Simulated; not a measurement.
`BC1[SiH2][Se]1` + `CC(F)F` → `BC(C)F` + `FC1[SiH2][Se]1`  (formal exchange of groups at a B–C bond)

Isolated molecules relaxed with PBE0-D4/def2-TZVP; ΔE leaves out vibrations. CBS: MP2 limit from def2 TZ/QZ plus the TZ coupled-cluster correction, frozen cores. Functionals use def2-TZVPP. For Se outer-core shells are correlated without core-valence functions, which leaves a few kJ/mol of doubt a bond. Scalar relativity is left out up to krypton.

`BC1[SiH2][Se]1`:

Z-matrix (Å, degrees):
```
C
Si 1 1.883
Se 1 2.023 2 68.6
B 1 1.511 2 108.8 3 -116.5
H 1 1.087 2 112.4 3 105.3
H 2 1.478 1 115.8 3 -110.9
H 2 1.477 1 118.9 3 108.5
H 4 1.196 1 120.8 2 58.1
H 4 1.199 1 119.0 2 -117.1
```

`CC(F)F`:

Cartesian coordinates in Å:
```
C -0.112 0.156 0.762
C 0.176 -0.134 -0.679
F -0.455 0.770 -1.477
F -0.299 -1.363 -1.017
H -1.188 0.115 0.932
H 0.257 1.149 1.020
H 0.382 -0.583 1.394
H 1.240 -0.111 -0.935
```

`BC(C)F`:

Cartesian coordinates in Å:
```
B 1.094 -0.955 -0.051
C -0.275 -0.348 0.369
C -0.562 1.009 -0.257
F -1.356 -1.194 0.107
H 1.173 -2.027 -0.569
H 2.080 -0.316 0.173
H -0.242 -0.219 1.465
H -1.529 1.380 0.088
H -0.593 0.941 -1.347
H 0.210 1.728 0.022
```

`FC1[SiH2][Se]1`:

```xyz
7

F    -0.065    1.627   -1.111
C    -0.490    0.755   -0.157
Si    0.566   -0.701    0.300
Se   -1.320   -0.932   -0.866
H    -1.158    1.253    0.540
H     1.856   -0.833   -0.410
H     0.611   -1.169    1.704
```

```
         level  ΔE (kJ/mol)
       ωB97X-V        112.8
          PBE0        114.5
MP2/def2-QZVPP        126.6
  HF/CBS(def2)        116.9
```

What does CCSD(T)/CBS give? (An estimate is asked.)

Computed: +117.6 kJ/mol. The listed levels differ from it by -4.8, -3.1, 9.0, -0.7 kJ/mol.

Largest T1 diagnostic among the species: 0.012.

In def2-TZVPP, CCSD(T) changes the Hartree–Fock value by +3.6 kJ/mol (the triples alone add +1.1 kJ/mol) and MP2 changes it by +11.3 kJ/mol. From PBE to PBE0 (25 % exact exchange), in def2-TZVPP and without D4, ΔE moves by +7.2 kJ/mol. The D4 term adds +3.0 kJ/mol with B3LYP and +1.6 kJ/mol with PBE0; it sums over pairs of atoms, weighted by their polarisabilities, and B3LYP, whose exchange is more repulsive, gets the larger term.

B3LYP here is the variant with VWN-RPA as its local correlation; programs differ in this.

CCSD(T)/CBS has its own doubt, a few kJ/mol and more with outer-core shells, so smaller differences from it don't rank the levels.

Wall times of runs on species here (7 to 10 atoms): PBE0-D4/def2-TZVPP single point (4 runs), 2.1 to 3.2 s each on 2 to 4 threads; wB97X-V/def2-TZVPP single point (4 runs), 6.5 to 8 s each on 2 to 4 threads; MP2/def2-QZVPP single point (4 runs), 16 to 19 s each on 2 to 4 threads; PBE0-D4/def2-TZVP relaxation (4 runs), 15 to 32 s each on 2 to 4 threads; CCSD(T)/def2-TZVPP single point (4 runs), 63 to 85 s each on 2 to 4 threads; PBE0-D4/def2-TZVP vibrational analysis (3 runs), 87 s to 1.7 min each on 2 threads. They ran on various AMD EPYC and Arm Neoverse processors (where recorded). Some hosts were shared, and the program was a development build.
